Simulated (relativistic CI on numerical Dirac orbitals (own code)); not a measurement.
Electric-dipole transitions in Lr³⁵⁺

Calculated at this level of theory: Dirac-Coulomb-Breit CI, KLI orbitals optimised for each configuration, QED by a radiative potential, unscaled Slater integrals (own radial code, finite nucleus).

CI space (outside the closed core [Kr] 4d10): 4f¹⁴5s²5p⁶, 4f¹⁴5s²5p⁵5d, 4f¹⁴5s²5p⁵5f, 4f¹⁴5s5p⁶5d, 4f¹⁴5s²5p⁵5g, 4f¹⁴5s5p⁶5f, 4f¹⁴5s²5p⁵6s, 4f¹⁴5s5p⁶5g, 4f¹⁴5s²5p⁵6p, 4f¹³5s²5p⁶5d, 4f¹⁴5s²5p⁵6d, 4f¹⁴5s5p⁶6s, 4f¹⁴5s5p⁶6p, 4f¹⁴5s²5p⁵6f, 4f¹⁴5p⁶5d5f, 4f¹⁴5s²5p⁵7s, 4f¹⁴5p⁶5d², 4f¹⁴5p⁵5d³, 4f¹⁴5p⁵5d²5f, 4f¹⁴5p⁵5d²5g, 4f¹⁴5p⁵5d²6s, 4f¹⁴5p⁶5f², 4f¹⁴5p⁵5d5f², 4f¹⁴5p⁵5f³, 4f¹⁴5p⁵5f²5g, 4f¹⁴5p⁵5f²6s, 4f¹⁴5p⁶5g², 4f¹⁴5p⁵5d5g², 4f¹⁴5p⁵5f5g², 4f¹⁴5p⁵5g³, 4f¹⁴5p⁵5g²6s. Double excitations out of closed p, d and f shells are left out; levels of such configurations are missing from the list, as are those of other unlisted configurations, and high levels can miss mixing partners. These lack a partner that the ground configuration has and come out too high: 4f¹⁴5s²5p⁵6p, 4f¹³5s²5p⁶5d, 4f¹⁴5s²5p⁵6d, 4f¹⁴5s²5p⁵6f, 4f¹⁴5s²5p⁵7s.

| λ vac (Å) | Lower | Upper | A (s⁻¹) | gf | Branching (%) |
| --- | --- | --- | --- | --- | --- |
| 41.469 | 4f¹⁴5s²5p⁵5d ³F°3 [4] | 4f¹⁴5s²5p⁵6p ³D2 [29] | 1.46e+12 | 1.89e+00 | 70.8 |
| 42.064 | 4f¹⁴5s²5p⁶ ¹S0 [1] | 4f¹⁴5s²5p⁵5d ¹P°1 [11] | 4.63e+12 | 3.68e+00 | 100.0 |
| 49.368 | 4f¹⁴5s²5p⁵5d ¹D°2 [7] | 4f¹⁴5s5p⁶5d ¹D2 [27] | 1.22e+12 | 2.24e+00 | 40.2 |
| 49.805 | 4f¹⁴5s²5p⁵5d ³P°1 [3] | 4f¹⁴5s5p⁶5d ³D1 [22] | 1.65e+12 | 1.85e+00 | 42.4 |
| 49.902 | 4f¹⁴5s²5p⁵5d ³F°3 [4] | 4f¹⁴5s5p⁶5d ³D2 [23] | 1.87e+12 | 3.50e+00 | 57.9 |
| 50.076 | 4f¹⁴5s²5p⁵5f ³G5 [18] | 4f¹⁴5s5p⁶5f ³F°4 [60] | 1.49e+12 | 5.04e+00 | 40.9 |
| 50.082 | 4f¹⁴5s²5p⁵5d ³F°4 [6] | 4f¹⁴5s5p⁶5d ³D3 [26] | 1.72e+12 | 4.52e+00 | 55.7 |
| 50.134 | 4f¹⁴5s²5p⁵5f ³G4 [16] | 4f¹⁴5s5p⁶5f ³F°3 [58] | 1.69e+12 | 4.45e+00 | 41.1 |
| 51.346 | 4f¹⁴5s²5p⁵5d ³D°3 [8] | 4f¹⁴5s5p⁶5d ³D3 [26] | 8.66e+11 | 2.40e+00 | 28.1 |
| 61.114 | 4f¹⁴5s²5p⁵5d ³F°2 [10] | 4f¹⁴5s²5p⁵5f ³G3 [30] | 1.21e+12 | 4.74e+00 | 95.1 |
| 61.291 | 4f¹⁴5s²5p⁵5d ³D°2 [5] | 4f¹⁴5s²5p⁵5f ³F3 [17] | 9.51e+11 | 3.75e+00 | 74.8 |
| 61.571 | 4f¹⁴5s²5p⁵5d ³F°3 [4] | 4f¹⁴5s²5p⁵5f ³G4 [16] | 1.19e+12 | 6.10e+00 | 94.6 |
| 61.680 | 4f¹⁴5s²5p⁵5d ³P°1 [3] | 4f¹⁴5s²5p⁵5f ³D2 [15] | 6.02e+11 | 1.72e+00 | 65.3 |
| 61.924 | 4f¹⁴5s5p⁶5d ³D2 [23] | 4f¹⁴5s5p⁶5f ³F°3 [58] | 1.26e+12 | 5.08e+00 | 30.7 |
| 63.943 | 4f¹⁴5s²5p⁵5d ¹P°1 [11] | 4f¹⁴5s²5p⁵5f ³F2 [31] | 1.03e+12 | 3.17e+00 | 78.0 |
| 67.086 | 4f¹⁴5s²5p⁵5d ³P°2 [12] | 4f¹⁴5s²5p⁵5f ³D3 [32] | 1.11e+12 | 5.25e+00 | 88.6 |
| 67.477 | 4f¹⁴5s5p⁶5d ³D3 [26] | 4f¹⁴5s5p⁶5f ³F°4 [60] | 1.02e+12 | 6.24e+00 | 27.9 |
| 67.489 | 4f¹⁴5s²5p⁵5d ³F°4 [6] | 4f¹⁴5s²5p⁵5f ³G5 [18] | 1.00e+12 | 7.54e+00 | 100.0 |
| 67.587 | 4f¹⁴5s²5p⁵5d ¹D°2 [7] | 4f¹⁴5s²5p⁵5f ¹F3 [19] | 7.88e+11 | 3.78e+00 | 86.0 |
| 67.669 | 4f¹⁴5s²5p⁵5d ³F°3 [13] | 4f¹⁴5s²5p⁵5f ³G4 [33] | 1.00e+12 | 6.19e+00 | 99.8 |
| 67.834 | 4f¹⁴5s²5p⁵5d ³D°3 [8] | 4f¹⁴5s²5p⁵5f ³F4 [20] | 9.19e+11 | 5.70e+00 | 88.5 |
| 68.966 | 4f¹⁴5s²5p⁶ ¹S0 [1] | 4f¹⁴5s²5p⁵5d ¹P°1 [9] | 1.51e+12 | 3.23e+00 | 100.0 |
| 71.976 | 4f¹⁴5s²5p⁵5f ³F3 [17] | 4f¹⁴5s²5p⁵5g ¹G°4 [43] | 5.38e+11 | 3.76e+00 | 63.0 |
| 72.314 | 4f¹⁴5s²5p⁵5d ¹P°1 [9] | 4f¹⁴5s²5p⁵5f ¹D2 [21] | 6.38e+11 | 2.50e+00 | 69.4 |
| 72.397 | 4f¹⁴5s²5p⁵5f ³G4 [16] | 4f¹⁴5s²5p⁵5g ³H°5 [41] | 7.99e+11 | 6.91e+00 | 96.0 |
| 74.516 | 4f¹⁴5s²5p⁵5f ³G4 [33] | 4f¹⁴5s²5p⁵5g ³H°5 [88] | 7.27e+11 | 6.65e+00 | 99.7 |
| 74.551 | 4f¹⁴5s²5p⁵5f ³D3 [32] | 4f¹⁴5s²5p⁵5g ³F°4 [87] | 8.29e+11 | 6.22e+00 | 90.3 |
| 74.573 | 4f¹⁴5s²5p⁵5f ³G5 [18] | 4f¹⁴5s²5p⁵5g ³H°6 [40] | 7.63e+11 | 8.27e+00 | 99.9 |
| 74.727 | 4f¹⁴5s²5p⁵5f ³F4 [20] | 4f¹⁴5s²5p⁵5g ³G°5 [44] | 7.31e+11 | 6.73e+00 | 92.5 |
| 142.23 | 4f¹⁴5s²5p⁵6d ³F°4 [52] | 4f¹⁴5s²5p⁵6f ³G5 [94] | 3.00e+11 | 1.00e+01 | 28.0 |

Terms are leading LS components. Brackets give the number of a level in order of energy, since labels repeat. The list gives strong lines, with weight on those to low levels, without lines whose two gauges differ by over a factor of 2.5, among the lowest 400 of 5926 levels, so that lines to higher ones, which can be the strongest, are missing. Levels whose partners in the same complex of configurations lie outside the list can be far off, and so can their lines. Rates are taken at the computed energies, electric ones in the length gauge.

At this charge energies of transitions that change n are usually good to better than 1 %, and those within a shell (Δn = 0) to a few per cent.

LS names give the leading component of a level, which can be under half, so a name can repeat, a term be missing and a line seem to break the LS rules.

The calculation behind this needed 7.2 s (wall time) on one thread of Arm Neoverse V2. The host was shared with other jobs, which can slow a run.
